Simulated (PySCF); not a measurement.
An unknown gives this computed stick spectrum. The calculation used TDDFT CAM-B3LYP/def2-SVPD, vertical, gas phase, core orbitals frozen in the response in PySCF 2.14.0, density-fitted response routines. Geometries: GFN2-xTB, one conformer each.

```tsv
state	E (eV)	λ (nm)	f
S1	2.32	534.6	0.0006
S2	4.08	304.1	0.034
S3	4.83	256.7	0.0054
S4	5.69	217.8	0.202
S5	5.90	210.1	0.010
S6	5.98	207.2	0.0041
S7	6.13	202.2	0.360
S8	6.43	192.7	0.023
```

Triplets computed (Tamm–Dancoff): 2.01, 3.37, 3.87 eV.

Question: Which candidate is it?
A. `O([Si@]1(OCCS1)O)[SiH3]`
B. `O[Si]1(O[SiH3])SC=CS1`
C. `C[S@](=O)C(=C=S)C(F)F`
D. `c1pcc(c(F)c1)C=O`
E. `CO[Si]1(O)SCCS1`

Answer: C. Its S1, at 2.32 eV, is the lowest among the candidates; the nearest of the others has S1 at 3.71 eV. S1 is HOMO→LUMO (89%), HOMO-1→LUMO (10%). Löwdin shares by element: HOMO sulfur 44%, carbon 36% or more (atoms not listed hold the other 21%); LUMO sulfur 47%, carbon 42% or more. At the same level the other candidates give, for their lowest levels:
- `O[Si@]1(O[SiH3])OCCS1`: 5.53 eV (f 0.002); 6.15 eV (f 0.027); 7.07 eV (f 0.017); 7.25 eV (f 0.016); 7.27 eV (f 0.033); T1 5.12 eV; HOMO -8.21, LUMO 0.34 eV
- `O[Si]1(O[SiH3])SC=CS1`: 4.77 eV (f 0.000); 5.51 eV (f 0.040); 5.58 eV (f 0.122); 6.04 eV (f 0.000); 6.26 eV (f 0.006); T1 3.71 eV; HOMO -7.47, LUMO 0.45 eV
- `O=Cc1cpccc1F`: 3.71 eV (f 0.000); 4.28 eV (f 0.058); 5.03 eV (f 0.001); 5.12 eV (f 0.051); 5.25 eV (f 0.014); T1 3.12 eV; HOMO -8.70, LUMO -1.50 eV
- `CO[Si]1(O)SCCS1`: 5.33 eV (f 0.001); 5.69 eV (f 0.001); 6.19 eV (f 0.005); 6.58 eV (f 0.088); 6.77 eV (f 0.007); T1 4.96 eV; HOMO -8.15, LUMO 0.60 eV

Conformer computed: `[CH3:1][S@:2](=[O:3])[C:4](=[C:5]=[S:6])[CH:7]([F:8])[F:9]`: C1–S2–C4–C5 -88°, S2–C4–C7–F8 138°.

Without π bonds the low states are Rydberg-like; a valence basis with one diffuse set may place them up to an eV too high.

Run times: 5 timed runs behind this (TDDFT CAM-B3LYP/def2-SVPD; inputs of 13 to 16 atoms) needed 36 s to 2.3 min of wall time each (median 90 s), on one thread of various AMD EPYC, Arm Neoverse and Intel Xeon processors (where recorded). Some hosts were shared, so the times are rough.
